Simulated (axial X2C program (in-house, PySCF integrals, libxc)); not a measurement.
## Density and ELF of TsCl⁻

Computed with an in-house relativistic program for diatomic molecules. Two-component (2c) means X2C with spin–orbit coupling and atomic mean-field two-electron Coulomb terms, the Gaunt term switched off. Basis: Ts dyall-av2z [13s15p11d6f], Cl dyall-av2z [7s7p2d] (cores contracted in-house); Gaussian nuclei, density fitting, unrestricted open shells. Masses: Ts 294 u (mass number), Cl 34.969 u.

PBE0, 2c, state Ω = 1/2 (⟨Sz⟩ = 0.25, ⟨Lz⟩ = 0.25 at PBE0); Ts at z = 0, Cl at z = 3.131 Å.

The maps cover the half plane through the axis: z from -2.4 to 5.4 Å along the bond, ρ from 0.15 to 2.25 Å away from it (steps of 0.3 Å, the bottom row nearest the axis).

log10 of the density in e/bohr³:

digits 0 to 9 span -4.33 to 2.08 evenly
```
111222222222211112221111000
112223333332222222222221100
122233333333322233333322110
222333444443333333443332211
223344455544333344444433221
223345566654433445555443221
233445677765444455665543321
233445689865444456886544321
```

Electron localisation function (collinear form, no current term, damped to 0 at low density):

digits 0 to 9 span 0.00 to 1.00 evenly
```
012344444432100000111000000
133444444442100012333210000
344444455543100124554431000
444444555553100256776643100
454444555554201478888764210
554444455554312688888875310
554444554555312786117876420
554445554555313780881886420
```

Axial spin density in 10⁻³ e/bohr³:

digits 0 to 9 span -3.35 to 3.35 evenly, values beyond are clipped
```
555555444444444444455555555
555555444444444444445555555
566665433344444444445555555
667777532345544445445555555
678999632467654455545555555
789999745699954579646765555
799999360489964699949996555
899999755929974799979997555
```

Occupations by symmetry block were frozen at the best pattern of an incomplete PBE0 search. Density functionals use the spin component along the axis (collinear).

Time and hardware: the calculation behind this (2 atoms in its input) took 11 s (wall time) on one thread of Arm Neoverse V1. The host was shared with other jobs.
